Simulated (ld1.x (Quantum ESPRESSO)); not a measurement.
## Logarithmic derivatives: oxygen, ultrasoft

ld1.x (Quantum ESPRESSO) 7.5 input, shortened:

```
&input
   title='O', zed=8., rel=0, dft='PBE', iswitch=3,
   config='[He] 2s2 2p2'
 /
 &inputp
   pseudotype=3, tm=.true., lloc=-1, rcloc=0.90,
   nlcc=.true., new_core_ps=.true., rcore=0.55
 /
4
2S  1  0   2.00   0.00  0.50  0.60  0.0
2S  1  0   0.00   1.10  0.50  0.60  0.0
2P  2  1   2.00   0.00  0.95  1.15  0.0
2P  2  1   0.00  -2.55  0.95  1.15  0.0
 &test
   configts(1)='2s2 2p2'
 /
```

The phase is arctan(r·u′/u) with u = r·R(r), unwrapped; energies in Ry, scanned from -6 to 5 Ry. A pole is an energy at which the radial function vanishes at the test radius. The pseudo phase is shifted by a multiple of π to meet the all-electron one at the reference energy, and phase errors are pseudo minus all-electron; the curves can meet again beyond the range given. Levels narrower than the energy grid can be missing from the lists of poles.

Task: For each channel, where are the poles, and over which energies does the pseudopotential scatter like the atom?

Result:

```json
{"channel": "s", "radius (bohr)": "1.25", "reference energy (Ry)": "-4.28", "poles, all-electron": "-0.72", "poles, pseudo": "-0.72", "unbroken range about the reference energy with phases within 0.05 rad": "the whole range", "phase error 1 Ry above the reference energy (rad)": "-0.000"}
{"channel": "p", "radius (bohr)": "1.25", "reference energy (Ry)": "-3.18", "poles, all-electron": "-0.57", "poles, pseudo": "-0.56", "unbroken range about the reference energy with phases within 0.05 rad": "the whole range", "phase error 1 Ry above the reference energy (rad)": "-0.000"}
```

Note: ghost state, extra bound levels that the all-electron valence spectrum of the same l lacks: s at -625.6 eV. A true bound ghost makes a file unfit for plane-wave use.

Phases in the s channel:

```csv
E (Ry),all-electron,pseudo
-6.00,0.477,0.477
-5.74,0.310,0.310
-5.48,0.105,0.105
-5.22,-0.127,-0.127
-4.96,-0.367,-0.367
-4.70,-0.590,-0.590
-4.44,-0.779,-0.779
-4.18,-0.931,-0.931
-3.92,-1.053,-1.053
-3.66,-1.149,-1.149
-3.40,-1.226,-1.226
-3.14,-1.288,-1.288
-2.88,-1.340,-1.340
-2.62,-1.383,-1.383
-2.36,-1.420,-1.420
-2.10,-1.452,-1.452
-1.84,-1.480,-1.480
-1.58,-1.505,-1.505
-1.32,-1.527,-1.527
-1.06,-1.547,-1.547
-0.80,-1.565,-1.565
-0.54,-1.582,-1.582
-0.28,-1.598,-1.598
-0.02,-1.613,-1.613
0.24,-1.626,-1.626
0.50,-1.639,-1.639
0.76,-1.652,-1.652
1.02,-1.664,-1.664
1.28,-1.676,-1.676
1.54,-1.688,-1.688
1.80,-1.699,-1.699
2.06,-1.710,-1.710
2.32,-1.721,-1.721
2.58,-1.732,-1.732
2.84,-1.744,-1.744
3.10,-1.755,-1.755
3.36,-1.766,-1.766
3.62,-1.778,-1.778
3.88,-1.791,-1.790
4.14,-1.803,-1.803
4.40,-1.816,-1.816
4.66,-1.830,-1.830
4.92,-1.845,-1.844
```

Run time: the calculation behind this took 0.47 s of wall time on one thread (processor not recorded).
